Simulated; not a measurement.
Results of a calculation; reference values are marked as such.
Ta IV, configuration [Xe] 4f14 6s2 (not the ground configuration).

Code: a radial shooting solver on a logarithmic mesh with Libxc functionals. Model: Dirac Kohn-Sham, LDA (Slater exchange, Perdew-Wang correlation), spin-unpolarised, spherical densities, point nucleus.

Energy parts (hartree):
part                       energy
total                 -15614.6791
kinetic                17528.7937
electron-nucleus      -38867.8198
Hartree                 6031.2085
exchange-correlation    -306.8615

Orbitals (lengths in bohr, moments of r in powers of bohr; r(max) is where P^2 peaks; r(90%) holds 90 % of the orbital's charge):
orbital,occ.,eigenvalue (hartree),<r>,<1/r>,r(90%),r(max),small-component weight
1s1/2,2,-2471.673,0.01867,85.41,0.0340,0.01168,7.55e-02
2s1/2,2,-425.5088,0.07838,20.74,0.122,0.06709,1.71e-02
2p1/2,2,-406.8189,0.06489,20.71,0.108,0.04993,1.71e-02
2p3/2,4,-360.1877,0.07273,17.49,0.118,0.05667,1.55e-02
3s1/2,2,-98.45046,0.2045,7.607,0.301,0.1891,5.60e-03
3p1/2,2,-90.13277,0.1944,7.525,0.292,0.1771,5.55e-03
3p3/2,4,-80.09600,0.2090,6.694,0.313,0.1910,5.08e-03
3d3/2,4,-66.01484,0.1830,6.590,0.285,0.1496,4.97e-03
3d5/2,6,-63.82681,0.1875,6.393,0.291,0.1535,4.84e-03
4s1/2,2,-21.08028,0.4589,3.196,0.660,0.4294,1.84e-03
4p1/2,2,-17.65328,0.4646,3.087,0.677,0.4294,1.75e-03
4p3/2,4,-15.33429,0.4980,2.795,0.725,0.4589,1.57e-03
4d3/2,4,-9.69538,0.5167,2.579,0.776,0.4563,1.38e-03
4d5/2,6,-9.26945,0.5283,2.509,0.793,0.4658,1.33e-03
4f5/2,6,-2.25068,0.6290,2.025,1.05,0.4378,9.17e-04
4f7/2,8,-2.17735,0.6392,1.995,1.07,0.4430,8.96e-04
5s1/2,2,-3.96440,1.089,1.237,1.56,0.9859,4.09e-04
5p1/2,2,-2.95091,1.195,1.114,1.74,1.058,3.39e-04
5p3/2,4,-2.60893,1.289,1.016,1.87,1.140,2.94e-04
5d3/2,0,-1.27573,1.729,0.7429,2.60,1.437,1.62e-04
5d5/2,0,-1.24108,1.770,0.7237,2.66,1.472,1.55e-04
6s1/2,2,-1.11603,2.579,0.4988,3.65,2.376,8.59e-05
6p1/2,0,-0.87056,2.944,0.4355,4.18,2.711,6.82e-05
6p3/2,0,-0.81272,3.116,0.4103,4.42,2.888,6.27e-05

The highest occupied level is 6s1/2 at -30.369 eV. The configuration is held as typed, so some empty levels lie below it. Summed over all electrons, <r^2> = 41.45 bohr^2, which gives a Langevin (diamagnetic) susceptibility term of -32.8 x 10^-6 cm^3/mol.

Run on one thread of a shared host, so times are rough (Intel(R) Xeon(R) Platinum 8375C CPU @ 2.90GHz): 0.19 s of CPU time, 0.19 s wall, 14 iterations on 2546 mesh points.
